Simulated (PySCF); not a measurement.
A GIAO shielding run with PySCF (density fitting, non-relativistic, gas phase) on `C1[C@H](C(C)=S)C(=O)C1`, C6H8OS:

```
$ OMP_NUM_THREADS=1 python probes_run.py task.json out

{"job": {"kind": "nmr", "xc": "PBE0", "basis": "pcSseg-1"}, "charge": 0, "multiplicity": 1}
C     -2.334687     0.321515     0.282270
C     -1.159892    -0.415091    -0.253980
S     -1.165027    -1.116448    -1.720527
C      0.047978    -0.381170     0.613836
C      1.368196    -0.986626     0.104887
C      2.018503     0.408651     0.091709
C      0.724884     0.999760     0.580023
O      0.324071     2.094870     0.831904
H     -2.032496     1.339226     0.540074
H     -2.698547    -0.151278     1.195113
H     -3.139061     0.351848    -0.447271
H     -0.222936    -0.652848     1.636835
H      1.272226    -1.441944    -0.877718
H      1.825012    -1.695771     0.789554
H      2.313531     0.779453    -0.888925
H      2.850646     0.554797     0.778290
```

Hardware: 1 thread of an Intel Xeon, shared host. The job also computes population analyses, field gradients, ring-centre shieldings.

Q: How large is the calculation?

A: 68 electrons, 183 basis functions and 968 auxiliary functions.

Q: How long does it take, and how much memory does it need?

A: 81 s of wall time, with 15 SCF cycles and 5 response iterations; peak memory 0.84 GiB. Times on a shared host scatter by some tens of per cent.
